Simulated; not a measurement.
Trial structure: TiCl4 (intended: SMILES [Cl][Ti]([Cl])([Cl])[Cl]), all coordinates scaled by 0.88.

```xyz
5

Ti    -0.0008     0.0004     0.0017
Cl     1.4952    -0.4835    -0.9933
Cl     0.5150     0.4062     1.7370
Cl    -0.8009     1.4875    -0.7715
Cl    -1.2086    -1.4106     0.0260
```
Charge 0, spin multiplicity 1.

### Question
Does this structure survive relaxation with PBE0/def2-TZVP, restricted, and what comes out?

### Answer
After 5 energy evaluations the energy has fallen by 5.85 eV and the intended bonds are there. The end point (Td): minimum.

Final geometry:
```xyz
5

Ti     0.0000     0.0000     0.0000
Cl     1.7401    -0.5627    -1.1555
Cl     0.6003     0.4728     2.0238
Cl    -0.9331     1.7324    -0.8988
Cl    -1.4074    -1.6426     0.0304
```

Bonds are judged by distance (1.2 times the sum of covalent radii, 1.32 for bridging hydrogen, 1.5 where pieces are held stiffly; atoms across a flat four-ring of two O, N, S or halogen bridges, and doubly bridged s-block atoms, are not joined).
